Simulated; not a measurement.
Reactions of CH7BGeO, SMILES `[BH2][GeH2][O]C`.

Program: an electronic-structure code. Geometries: PBE0-D4/def2-TZVP. ΔE: electronic, gas phase. CCSD(T)/CBS is the MP2 limit (def2-TZVPP, def2-QZVPP) plus CCSD(T) − MP2 in def2-TZVPP, frozen cores. This one scheme is used for every species. def2 core potentials past Kr. For Ge, Mo, Se, Sn outer-core shells are correlated without core-valence functions, which leaves a few kJ/mol of doubt a bond. Scalar relativity is left out up to krypton. One conformer a species, not always the lowest.

```
                                                                                             reaction  CCSD(T)/CBS(def2) (eV)
                                     `[BH2][GeH2][O]C` + `O[SiH2]F` → `[BH2][GeH2][O][SiH2]F` + CH₃OH                       ?
                `[BH2][GeH2][O]C` + `[OH][SnH]([OH])[Cl]` → `[BH2][GeH2][OH]` + `C[O][SnH]([OH])[Cl]`                    0.06
                                  `[BH2][GeH2][O]C` + `F[SiH2][SeH]` → `C[O][GeH2][SeH]` + `B[SiH2]F`                    0.15
                                                     `[BH2][GeH2][O]C` + H₂O → `C[O][GeH2][OH]` + BH₃                       ?
                                                                `[BH2][GeH2][O]C` → BH₃ + `C[O][GeH]`                    0.94
                                                   `[BH2][GeH2][O]C` + H₂Se → `C[O][GeH2][SeH]` + BH₃                   -0.77
`[BH2][GeH2][O]C` + `[NH]=[Mo](=[NH])([NH2])[OH]` → `C[O][Mo](=[NH])(=[NH])[NH2]` + `[BH2][GeH2][OH]`                   -0.04
                                                          `[BH2][GeH2][O]C` → `[BH2][GeH]([CH3])[OH]`                       ?
                      `[BH2][GeH2][O]C` + `[SiH3][SiH2][SiH3]` → `B[SiH2][SiH2][SiH3]` + `C[O][GeH3]`                    0.05
                                `[BH2][GeH2][O]C` + `C[SiH](O)P` → `[BH2][GeH2][PH2]` + `CO[SiH](C)O`                   -1.02
```

(1) Fill in the missing values. (Estimate.)

Largest T1 diagnostic: 0.022, for `[NH]=[Mo](=[NH])([NH2])[OH]`.

Results:

(1) The program gave: `[BH2][GeH2][O]C` + `O[SiH2]F` → `[BH2][GeH2][O][SiH2]F` + CH₃OH: -0.13 eV; `[BH2][GeH2][O]C` + H₂O → `C[O][GeH2][OH]` + BH₃: -0.40 eV; `[BH2][GeH2][O]C` → `[BH2][GeH]([CH3])[OH]`: -0.93 eV.

Wall times of runs on species here (3 to 13 atoms): PBE0-D4/def2-TZVPP single point (24 runs), 0.2 to 13 s each on 2 to 4 threads, plus one NVIDIA H100 GPU for 2 of the runs; MP2/def2-QZVPP single point (20 runs), 4.1 to 37 s each on 2 to 4 threads, plus one NVIDIA H100 GPU for 4 of the runs; PBE0-D4/def2-TZVP relaxation (24 runs), 0.8 s to 2.5 min each on 2 to 4 threads, plus one NVIDIA H100 GPU for 4 of the runs; PBE0-D4/def2-TZVP vibrational analysis (16 runs), 0.8 s to 2.8 min each on 2 to 4 threads. They ran on various AMD EPYC, Arm Neoverse and Intel Xeon processors (where recorded). Some hosts and some GPUs were shared, and the program was a development build.
